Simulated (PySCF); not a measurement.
PySCF input file for Si(H)(F)(Cl)(Me) (CH4ClFSi), SMILES C[SiH](F)Cl, B3LYP/def2-TZVP. Geometry: ωB97X-D3(BJ)/def2-SVP.

```python
import numpy as np
from pyscf import gto, scf, dft, lo
from pyscf.data import radii
from pyscf.prop.polarizability import rks as pol

mol = gto.M(
    atom='''
    Si    0.03877424   -0.44228989    0.34741181
    C     1.87405748   -0.41116169    0.10898227
    F    -0.62397809   -1.48798715   -0.70287814
    Cl   -0.73780817    1.41739005   -0.06309025
    H    -0.39529820   -0.84005622    1.70530650
    H     2.30841718   -1.40756326    0.28814548
    H     2.33897040    0.30382353    0.80595765
    H     2.11926798   -0.10092208   -0.91863105
    ''',
    basis='def2-TZVP',
    charge=0,
    spin=0,
    max_memory=1600,
    verbose=4,
)
mf = dft.RKS(mol, xc='b3lyp').density_fit(auxbasis='def2-universal-jkfit')
mf.grids.level = 3
mf.conv_tol = 1e-10
mf.max_cycle = 100
mf.kernel()
mf.analyze()

# [left out here: the lines that compute and print the populations, bond orders and multipoles]
```

Log of the run:

```
[...]
MO #45  energy= 0.387618839503845  occ= 0
MO #46  energy= 0.397627338592878  occ= 0
MO #47  energy= 0.404899503820642  occ= 0
MO #48  energy= 0.418042967252198  occ= 0
MO #49  energy= 0.441106109559545  occ= 0
MO #50  energy= 0.450495957867487  occ= 0
MO #51  energy= 0.483698514603944  occ= 0
MO #52  energy= 0.528816361499063  occ= 0
MO #53  energy= 0.537891388667326  occ= 0
MO #54  energy= 0.571781489033863  occ= 0
MO #55  energy= 0.588658018069724  occ= 0
MO #56  energy= 0.608435274421111  occ= 0
MO #57  energy= 0.626502537724494  occ= 0
MO #58  energy= 0.666964538030493  occ= 0
MO #59  energy= 0.693901535742046  occ= 0
MO #60  energy= 0.703965044637724  occ= 0
MO #61  energy= 0.789626819631578  occ= 0
MO #62  energy= 0.816284562177665  occ= 0
MO #63  energy= 0.845038577883812  occ= 0
MO #64  energy= 0.898472349721514  occ= 0
MO #65  energy= 0.944320933611403  occ= 0
MO #66  energy= 0.950401565033344  occ= 0
MO #67  energy= 0.977900652778493  occ= 0
MO #68  energy= 0.989986760698748  occ= 0
MO #69  energy= 0.996848126279326  occ= 0
MO #70  energy= 1.00483669208482   occ= 0
MO #71  energy= 1.06678646212649   occ= 0
MO #72  energy= 1.14080656086385   occ= 0
MO #73  energy= 1.14989567725724   occ= 0
MO #74  energy= 1.1843519021651    occ= 0
MO #75  energy= 1.23769614266917   occ= 0
MO #76  energy= 1.27315661728012   occ= 0
MO #77  energy= 1.28806471595494   occ= 0
MO #78  energy= 1.31408169203637   occ= 0
MO #79  energy= 1.36665028810246   occ= 0
MO #80  energy= 1.43781478057536   occ= 0
MO #81  energy= 1.46656193499843   occ= 0
MO #82  energy= 1.50051260587351   occ= 0
MO #83  energy= 1.54610759691126   occ= 0
MO #84  energy= 1.55849714090393   occ= 0
MO #85  energy= 1.57555528269187   occ= 0
MO #86  energy= 1.61127397013798   occ= 0
MO #87  energy= 1.74519171351639   occ= 0
MO #88  energy= 1.75737938708152   occ= 0
MO #89  energy= 1.79884798676675   occ= 0
MO #90  energy= 1.81277494342449   occ= 0
MO #91  energy= 1.86198613195108   occ= 0
MO #92  energy= 1.87462073005671   occ= 0
MO #93  energy= 1.89878907813207   occ= 0
MO #94  energy= 1.92110041118885   occ= 0
MO #95  energy= 1.92617311267572   occ= 0
MO #96  energy= 2.00739614262494   occ= 0
MO #97  energy= 2.01615914501793   occ= 0
MO #98  energy= 2.06677106425709   occ= 0
MO #99  energy= 2.07350768152619   occ= 0
MO #100 energy= 2.08755598107491   occ= 0
MO #101 energy= 2.10163281613523   occ= 0
MO #102 energy= 2.16327806151362   occ= 0
MO #103 energy= 2.17453514936057   occ= 0
MO #104 energy= 2.21910243978313   occ= 0
MO #105 energy= 2.23491383778316   occ= 0
MO #106 energy= 2.23883883028453   occ= 0
MO #107 energy= 2.26931533104921   occ= 0
MO #108 energy= 2.30749521088415   occ= 0
MO #109 energy= 2.31997302742221   occ= 0
MO #110 energy= 2.35232815553708   occ= 0
MO #111 energy= 2.36894162671693   occ= 0
MO #112 energy= 2.40662711645112   occ= 0
MO #113 energy= 2.49347705941596   occ= 0
MO #114 energy= 2.51525851916063   occ= 0
MO #115 energy= 2.53714927773488   occ= 0
MO #116 energy= 2.5763969866371    occ= 0
MO #117 energy= 2.5769657143815    occ= 0
MO #118 energy= 2.62538502512551   occ= 0
MO #119 energy= 2.68739771374069   occ= 0
MO #120 energy= 2.74538435639846   occ= 0
MO #121 energy= 2.83561310723521   occ= 0
MO #122 energy= 2.88088044932367   occ= 0
MO #123 energy= 3.10261392820769   occ= 0
MO #124 energy= 3.11596887665521   occ= 0
MO #125 energy= 3.23509093342374   occ= 0
MO #126 energy= 3.27568755483833   occ= 0
MO #127 energy= 3.30517078699772   occ= 0
MO #128 energy= 3.31837224207709   occ= 0
MO #129 energy= 3.33793219094538   occ= 0
MO #130 energy= 3.3704498663636    occ= 0
MO #131 energy= 3.51840313403065   occ= 0
MO #132 energy= 3.54513944485683   occ= 0
MO #133 energy= 3.55325476422284   occ= 0
MO #134 energy= 3.693645958482     occ= 0
MO #135 energy= 4.02012531687772   occ= 0
MO #136 energy= 4.18536617118553   occ= 0
MO #137 energy= 4.18778479339995   occ= 0
MO #138 energy= 4.33718708588776   occ= 0
MO #139 energy= 6.13905184313712   occ= 0
MO #140 energy= 6.22999807192889   occ= 0
MO #141 energy= 6.36564837295256   occ= 0
MO #142 energy= 6.86106399667586   occ= 0
MO #143 energy= 6.86153303074513   occ= 0
MO #144 energy= 6.87915957480545   occ= 0
MO #145 energy= 6.88365878865871   occ= 0
MO #146 energy= 6.91432232093504   occ= 0
MO #147 energy= 6.93417185168985   occ= 0
MO #148 energy= 7.15781944321972   occ= 0
MO #149 energy= 8.30915249712043   occ= 0
MO #150 energy= 8.31820013689559   occ= 0
MO #151 energy= 8.5506249509457    occ= 0
MO #152 energy= 8.57039442093746   occ= 0
MO #153 energy= 8.72107930394487   occ= 0
MO #154 energy= 10.713212486319    occ= 0
MO #155 energy= 10.7221201893183   occ= 0
MO #156 energy= 10.8491150252266   occ= 0
MO #157 energy= 11.5514883546032   occ= 0
MO #158 energy= 22.1138553603984   occ= 0
MO #159 energy= 24.86836251703     occ= 0
MO #160 energy= 56.8610257630045   occ= 0
 ** Mulliken pop on meta-lowdin orthogonal AOs  **
 ** Mulliken pop  **
pop of  0 Si 1s           1.99999
pop of  0 Si 2s           1.99965
pop of  0 Si 3s           0.95325
pop of  0 Si 4s           0.00845
pop of  0 Si 5s           0.00042
pop of  0 Si 2px          1.99987
pop of  0 Si 2py          1.99985
pop of  0 Si 2pz          1.99986
pop of  0 Si 3px          0.64296
pop of  0 Si 3py          0.49065
pop of  0 Si 3pz          0.65752
pop of  0 Si 4px          0.01217
pop of  0 Si 4py          0.01515
pop of  0 Si 4pz          0.01337
pop of  0 Si 5px          0.00153
pop of  0 Si 5py          0.00124
pop of  0 Si 5pz          0.00113
pop of  0 Si 6px          0.00016
pop of  0 Si 6py          0.00009
pop of  0 Si 6pz          0.00012
pop of  0 Si 3dxy         0.00886
pop of  0 Si 3dyz         0.01097
pop of  0 Si 3dz^2        0.01523
pop of  0 Si 3dxz         0.00637
pop of  0 Si 3dx2-y2      0.01317
pop of  0 Si 4dxy         0.00321
pop of  0 Si 4dyz         0.00278
pop of  0 Si 4dz^2        0.00305
pop of  0 Si 4dxz         0.00240
pop of  0 Si 4dx2-y2      0.00319
pop of  0 Si 4f-3         0.00111
pop of  0 Si 4f-2         0.00025
pop of  0 Si 4f-1         0.00114
pop of  0 Si 4f+0         0.00099
pop of  0 Si 4f+1         0.00047
pop of  0 Si 4f+2         0.00064
pop of  0 Si 4f+3         0.00127
pop of  1 C 1s            1.99988
pop of  1 C 2s            1.08538
pop of  1 C 3s            0.00185
pop of  1 C 4s            0.00300
pop of  1 C 5s            0.00024
pop of  1 C 2px           1.22846
pop of  1 C 2py           1.13560
pop of  1 C 2pz           1.14283
pop of  1 C 3px           0.00195
pop of  1 C 3py           0.00228
pop of  1 C 3pz           0.00197
pop of  1 C 4px           0.00068
pop of  1 C 4py           0.00031
pop of  1 C 4pz           0.00026
pop of  1 C 3dxy          0.00048
pop of  1 C 3dyz          0.00127
pop of  1 C 3dz^2         0.00145
pop of  1 C 3dxz          0.00045
pop of  1 C 3dx2-y2       0.00224
pop of  1 C 4dxy          0.00065
pop of  1 C 4dyz          0.00009
pop of  1 C 4dz^2         0.00021
pop of  1 C 4dxz          0.00054
pop of  1 C 4dx2-y2       0.00011
pop of  1 C 4f-3          0.00008
pop of  1 C 4f-2          0.00005
pop of  1 C 4f-1          0.00064
pop of  1 C 4f+0          0.00056
pop of  1 C 4f+1          0.00037
pop of  1 C 4f+2          0.00006
pop of  1 C 4f+3          0.00102
pop of  2 F 1s            1.99996
pop of  2 F 2s            1.84740
pop of  2 F 3s            0.00196
pop of  2 F 4s            0.00052
pop of  2 F 5s            0.00006
pop of  2 F 2px           1.90634
pop of  2 F 2py           1.86235
pop of  2 F 2pz           1.86857
pop of  2 F 3px           0.00224
pop of  2 F 3py           0.00148
pop of  2 F 3pz           0.00182
pop of  2 F 4px           0.00032
pop of  2 F 4py           0.00059
pop of  2 F 4pz           0.00058
pop of  2 F 3dxy          0.00153
pop of  2 F 3dyz          0.00268
pop of  2 F 3dz^2         0.00139
pop of  2 F 3dxz          0.00156
pop of  2 F 3dx2-y2       0.00120
pop of  2 F 4dxy          0.00026
pop of  2 F 4dyz          0.00048
pop of  2 F 4dz^2         0.00021
pop of  2 F 4dxz          0.00027
pop of  2 F 4dx2-y2       0.00019
pop of  2 F 4f-3          0.00002
pop of  2 F 4f-2          0.00008
pop of  2 F 4f-1          0.00006
pop of  2 F 4f+0          0.00003
pop of  2 F 4f+1          0.00003
pop of  2 F 4f+2          0.00005
pop of  2 F 4f+3          0.00003
pop of  3 Cl 1s           1.99999
pop of  3 Cl 2s           1.99969
pop of  3 Cl 3s           1.85864
pop of  3 Cl 4s           0.00132
pop of  3 Cl 5s           0.00019
pop of  3 Cl 2px          1.99992
pop of  3 Cl 2py          1.99990
pop of  3 Cl 2pz          1.99992
pop of  3 Cl 3px          1.87836
pop of  3 Cl 3py          1.62599
pop of  3 Cl 3pz          1.90701
pop of  3 Cl 4px          0.00154
pop of  3 Cl 4py          0.00193
pop of  3 Cl 4pz          0.00135
pop of  3 Cl 5px          0.00016
pop of  3 Cl 5py          0.00047
pop of  3 Cl 5pz          0.00012
pop of  3 Cl 6px          0.00012
pop of  3 Cl 6py          0.00012
pop of  3 Cl 6pz          0.00012
pop of  3 Cl 3dxy         0.00637
pop of  3 Cl 3dyz         0.00383
pop of  3 Cl 3dz^2        0.00322
pop of  3 Cl 3dxz         0.00104
pop of  3 Cl 3dx2-y2      0.00647
pop of  3 Cl 4dxy         0.00040
pop of  3 Cl 4dyz         0.00035
pop of  3 Cl 4dz^2        0.00018
pop of  3 Cl 4dxz         0.00012
pop of  3 Cl 4dx2-y2      0.00033
pop of  3 Cl 4f-3         0.00035
pop of  3 Cl 4f-2         0.00019
pop of  3 Cl 4f-1         0.00032
pop of  3 Cl 4f+0         0.00018
pop of  3 Cl 4f+1         0.00007
pop of  3 Cl 4f+2         0.00018
pop of  3 Cl 4f+3         0.00060
pop of  4 H 1s            1.11067
pop of  4 H 2s            0.00430
pop of  4 H 3s            0.00108
pop of  4 H 2px           0.00070
pop of  4 H 2py           0.00060
pop of  4 H 2pz           0.00415
pop of  5 H 1s            0.85655
pop of  5 H 2s            0.00377
pop of  5 H 3s            0.00240
pop of  5 H 2px           0.00022
pop of  5 H 2py           0.00050
pop of  5 H 2pz           0.00002
pop of  6 H 1s            0.85428
pop of  6 H 2s            0.00376
pop of  6 H 3s            0.00242
pop of  6 H 2px           0.00024
pop of  6 H 2py           0.00027
pop of  6 H 2pz           0.00024
pop of  7 H 1s            0.85344
pop of  7 H 2s            0.00435
pop of  7 H 3s            0.00252
pop of  7 H 2px           0.00012
pop of  7 H 2py           0.00005
pop of  7 H 2pz           0.00051
 [note: PySCF takes these on meta-Lowdin orbitals]
 ** Mulliken atomic charges  **
charge of    0Si =      1.12746
charge of    1C =     -0.61495
charge of    2F =     -0.50428
charge of    3Cl =     -0.30106
charge of    4H =     -0.12151
charge of    5H =      0.13655
charge of    6H =      0.13878
charge of    7H =      0.13901
Dipole moment(X, Y, Z, Debye):  1.89940, -0.20217,  0.98726
Mulliken charges [ 0.686  -0.4517 -0.3268 -0.2513 -0.0578  0.1313  0.1326  0.1376] spin [0. 0. 0. 0. 0. 0. 0. 0.]
lowdin charges [-0.1267 -0.4539 -0.0112  0.2284 -0.0455  0.1349  0.1365  0.1374] spin [0. 0. 0. 0. 0. 0. 0. 0.]
meta_lowdin charges [ 1.1275 -0.615  -0.5043 -0.3011 -0.1215  0.1365  0.1388  0.139 ] spin [0. 0. 0. 0. 0. 0. 0. 0.]
IAO charges [ 1.2804 -0.7576 -0.5382 -0.3261 -0.1583  0.1648  0.1671  0.1679] spin [0. 0. 0. 0. 0. 0. 0. 0.]
bond order Si1-C2: Mayer 1.007, Wiberg (Lowdin) 1.257
bond order Si1-F3: Mayer 1.071, Wiberg (Lowdin) 1.692
bond order Si1-Cl4: Mayer 1.155, Wiberg (Lowdin) 1.829
bond order Si1-H5: Mayer 0.941, Wiberg (Lowdin) 0.921
bond order C2-H6: Mayer 0.942, Wiberg (Lowdin) 0.895
bond order Si1-H7: Mayer 0.025, Wiberg (Lowdin) 0.100
bond order C2-H7: Mayer 0.941, Wiberg (Lowdin) 0.894
bond order C2-H8: Mayer 0.943, Wiberg (Lowdin) 0.894
dipole / D [ 1.8994 -0.2022  0.9873] traceless quadrupole (Buckingham) / D A [[ 2.1411 -1.534  -0.4647]
 [-1.534  -2.539  -2.1691]
 [-0.4647 -2.1691  0.3979]]
ESP charges [ 0.6388 -0.6133 -0.2725 -0.1891 -0.0913  0.1866  0.1588  0.182 ]
Isotropic polarizability 47.4228794347
Polarizability anisotropy 7.77372130337
 [note: PySCF takes this from the diagonal elements alone; the off-diagonal ones (xy -5.09, xz -0.31, yz -2.62 bohr^3) are left out, so the true, rotation-invariant anisotropy is larger]
```

Self-consistency was reached.
